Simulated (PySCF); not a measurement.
Ranking problems on computed properties.

All species are isolated and taken at one optimised geometry, non-relativistic unless stated; the electronic structure was computed with PySCF and density fitting.

Dipoles, sizes and rotational constants follow the conformer. The torsions of the flexible species, by atom-mapped SMILES:
- `[N:1]#[C:2][CH2:3][CH2:4][O:5][C:6]1=[CH:7][SiH2:8][CH:9]=[CH:10]1`: C2–C3–C4–O5 180°, C3–C4–O5–C6 180°, C4–O5–C6–C7 0°
- `[CH2:1]=[CH:2][C:3]1=[C:4]([Si@@H:5]([C:6]#[N:7])[O:8][CH3:9])[CH2:10]1`: C1–C2–C3–C4 -178°, C3–C4–Si5–C6 -116°, C4–Si5–O8–C9 -175°
- `[CH3:1][Si:2]([OH:3])([OH:4])[c:5]1[cH:6][cH:7][cH:8][o:9]1`: C1–Si2–C5–C6 97°, H–O3–Si2–C1 98°, H–O4–Si2–C1 67°
- `[CH:1]#[C:2][SiH2:3][CH2:4][c:5]1[n:6][cH:7][o:8][c:9]1[CH3:10]`: C2–Si3–C4–C5 69°, Si3–C4–C5–N6 87°
- `[O:1]=[CH:2][c:3]1[cH:4][cH:5][c:6]([NH:7][SiH3:8])[cH:9][cH:10]1`: O1–C2–C3–C4 0°, C5–C6–N7–Si8 -179°
- `[CH3:1][N+:2]#[C:3][CH2:4][S:5]([CH3:6])(=[O:7])=[O:8]`: C3–C4–S5–C6 180°

The conformers of `CCOC1OCOCO1`, `N#C/C=C\C1=CC[SiH2]CO1` and `[SiH3]N[SiH]1[SiH2]CC[SiH2]1` aren't listed.

Question: Rank by HOMO energy, highest first (PBE0/pcSseg-1 at GFN2-xTB geometries).
A. `N#CCCOC1=C[SiH2]C=C1`
B. `C=CC1=C([Si@@H](C#N)OC)C1`
C. `C1OCOC(OCC)O1`
D. `N#C/C=C\C1=CC[SiH2]CO1`

Answer: D (-6.58 eV), A (-6.70 eV), B (-6.94 eV), C (-8.09 eV).

Question: Rank by HOMO–LUMO gap, lowest first (PBE0/pcSseg-1 at GFN2-xTB geometries).
A. `C=CC1=C([Si@@H](C#N)OC)C1`
B. `CCOC1OCOCO1`
C. `N#C/C=C\C1=CC[SiH2]CO1`
D. `[SiH3]N[SiH]1[SiH2]CC[SiH2]1`
E. `o1c(c(C[SiH2]C#C)nc1)C`
F. `N#CCCOC1=C[SiH2]C=C1`
G. `c1oc(cc1)[Si](C)(O)O`

Answer: C (4.83 eV), A (5.14 eV), F (5.25 eV), D (5.63 eV), E (6.36 eV), G (6.64 eV), B (9.61 eV).

Q: By how much do the two ends of that ranking differ?

A: By 4.78 eV, between `CCOC1OCOCO1` and `N#C/C=C\C1=CC[SiH2]CO1`.

Question: Rank by smallest rotational constant, highest first (GFN2-xTB).
A. `C=CC1=C([Si@@H](C#N)OC)C1`
B. `S(CC#[N+]C)(C)(=O)=O`
C. `C[Si](O)(O)C1=CC=CO1`
D. `O=Cc1ccc(N[SiH3])cc1`
E. `N#CCCOC1=C[SiH2]C=C1`

Answer: B (0.971 GHz), C (0.855 GHz), A (0.508 GHz), D (0.456 GHz), E (0.394 GHz).

Question: Rank by dipole moment, lowest first (PBE0/pcSseg-1 at GFN2-xTB geometries).
A. `O=Cc1ccc(N[SiH3])cc1`
B. `C1(C=C[SiH2]C=1)OCCC#N`
C. `C[Si](O)(O)c1ccco1`
D. `C#C[SiH2]Cc1ncoc1C`
E. `C=CC1=C([Si@@H](C#N)OC)C1`

Answer: C (1.07 D), D (2.00 D), B (3.13 D), E (3.90 D), A (5.22 D).

Q: Give the two extremes of that set in atomic units.

A: `C[Si](O)(O)c1ccco1`: 0.42 au; `O=Cc1ccc(N[SiH3])cc1`: 2.05 au.

Cost: 9 timed runs behind this (PBE0/pcSseg-1 NMR shielding; inputs of 16 to 20 atoms) took 16 s to 2.9 min of wall time each (median 62 s), on one thread of various AMD EPYC, Arm Neoverse and Intel Xeon processors (where recorded). Some hosts were shared with other jobs.
